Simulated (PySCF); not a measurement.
A series of derivatives of CC(C)N[SiH2]N[SiH3]

Parent skeleton `[CH3:1][CH:2]([CH3:3])[NH:4][SiH2:5][NH:6][SiH3:7]`; one hydrogen on atom 7 is replaced by X. Hydrogens on one atom are averaged.

[PySCF 2.14: σ from GIAO-PBE0/pcSseg-1; GFN2-xTB geometry; single conformer; non-relativistic Hamiltonian; rapidly exchanging positions averaged; no solvent model]

Referencing at the same level of theory: TMS for ¹³C and ²⁹Si and ¹H; ¹⁵N vs NH3.

Parent (X = H): C1/C3 29.8, C2 45.7, N4 61.4, Si5 -34.9, N6 4.5, Si7 -59.7, H(C1)/H(C3) 1.16, H(C2) 2.94, H(Si5) 5.15 ppm. Effects are Δδ = δ(X) − δ(H), positive for deshielding.

Problem. Order these by the shift of H(Si5), most shielded first.
A. X = PH2
B. X = CN
C. X = ethynyl

Solution. A (-0.10 ppm), B (+0.02 ppm), C (+0.16 ppm).

Experimental scales use liquid or dissolved standards, which lie at an offset from isolated NH3 (liquid NH3: subtract about 20 ppm). Unscaled 15N shifts of sp2 nitrogen come out 20 to 40 ppm too high even then.

Timing: 6 timed runs behind this (PBE0/pcSseg-1 NMR shielding; inputs of 21 to 23 atoms) took 66 s to 2.1 min of wall time each (median 99 s), on one thread of Arm Neoverse N1. The hosts were shared, so the times are rough.
